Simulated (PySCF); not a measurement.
Isomers of C3H9NOSi2, mass 131.022 u with the commonest isotopes. Method used: PBE0-D3(BJ)/def2-SVP geometry optimisation, gas phase in PySCF 2.14.0. One conformer each, none proved a minimum here; rigid rotors.

Question: Order these by out-of-plane moment Σ m c² = (Ia + Ib − Ic)/2, smallest first.
A. `[CH2:1]=[N:2][Si@H:3]1[CH2:4][CH2:5][SiH2:6][O:7]1` with C1–N2–Si3–C4 130°, N2–Si3–C4–C5 138°, Si3–C4–C5–Si6 -31°, C4–C5–Si6–O7 28°, C5–Si6–O7–Si3 -13°
B. `[NH2:1][C:2](=[O:3])[CH:4]1[SiH2:5][CH2:6][SiH2:7]1` with N1–C2–C4–Si5 -136°, C2–C4–Si5–C6 -92°, C4–Si5–C6–Si7 -16°, Si5–C6–Si7–C4 16°, C2–C4–Si7–C6 92°
C. `[O:1]=[CH:2][NH:3][SiH:4]1[CH2:5][SiH2:6][CH2:7]1` with O1–C2–N3–Si4 0°, C2–N3–Si4–C5 -166°, N3–Si4–C5–Si6 96°, Si4–C5–Si6–C7 16°, C5–Si6–C7–Si4 -17°, N3–Si4–C7–Si6 -91°

Answer: A (26.25 u·Å²), C (51.00 u·Å²), B (63.55 u·Å²).

Question: Order these by rotational constant B, smallest first.
A. `[NH2:1][C:2](=[O:3])[CH:4]1[SiH2:5][CH2:6][SiH2:7]1` with N1–C2–C4–Si5 -136°, C2–C4–Si5–C6 -92°, C4–Si5–C6–Si7 -16°, Si5–C6–Si7–C4 16°, C2–C4–Si7–C6 92°
B. `[O:1]=[CH:2][NH:3][SiH:4]1[CH2:5][SiH2:6][CH2:7]1` with O1–C2–N3–Si4 0°, C2–N3–Si4–C5 -166°, N3–Si4–C5–Si6 96°, Si4–C5–Si6–C7 16°, C5–Si6–C7–Si4 -17°, N3–Si4–C7–Si6 -91°
C. `[CH2:1]=[N:2][Si@H:3]1[CH2:4][CH2:5][SiH2:6][O:7]1` with C1–N2–Si3–C4 130°, N2–Si3–C4–C5 138°, Si3–C4–C5–Si6 -31°, C4–C5–Si6–O7 28°, C5–Si6–O7–Si3 -13°

Answer: B (1132 MHz), C (1176 MHz), A (1419 MHz).

Question: Order these by dipole moment, largest first.
A. `[CH2:1]=[N:2][Si@H:3]1[CH2:4][CH2:5][SiH2:6][O:7]1` with C1–N2–Si3–C4 130°, N2–Si3–C4–C5 138°, Si3–C4–C5–Si6 -31°, C4–C5–Si6–O7 28°, C5–Si6–O7–Si3 -13°
B. `[NH2:1][C:2](=[O:3])[CH:4]1[SiH2:5][CH2:6][SiH2:7]1` with N1–C2–C4–Si5 -136°, C2–C4–Si5–C6 -92°, C4–Si5–C6–Si7 -16°, Si5–C6–Si7–C4 16°, C2–C4–Si7–C6 92°
C. `[O:1]=[CH:2][NH:3][SiH:4]1[CH2:5][SiH2:6][CH2:7]1` with O1–C2–N3–Si4 0°, C2–N3–Si4–C5 -166°, N3–Si4–C5–Si6 96°, Si4–C5–Si6–C7 16°, C5–Si6–C7–Si4 -17°, N3–Si4–C7–Si6 -91°

Answer: C (3.11 D), B (2.98 D), A (1.89 D).

| SMILES | point group | Ia (u·Å²) | Ib (u·Å²) | Ic (u·Å²) | κ | μa (D) | μb (D) | μc (D) |
| --- | --- | --- | --- | --- | --- | --- | --- | --- |
| O=CN[SiH]1C[SiH2]C1 | C1 | 136.41 | 446.60 | 481.00 | -0.94 | 1.58 | 2.29 | 1.38 |
| NC(=O)C1[SiH2]C[SiH2]1 | – | 177.07 | 356.16 | 406.13 | -0.78 | 1.39 | 0.08 | 2.63 |
| C=N[Si@H]1CC[SiH2]O1 | C1 | 126.22 | 429.85 | 503.58 | -0.89 | 0.51 | 1.71 | 0.63 |

Run times: 3 timed runs behind this (PBE0-D3(BJ)/def2-SVP geometry optimisation; inputs of 16 atoms) took 88 s to 3.8 min of wall time each, on one thread of various AMD EPYC and Arm Neoverse processors. The hosts were shared with other jobs.
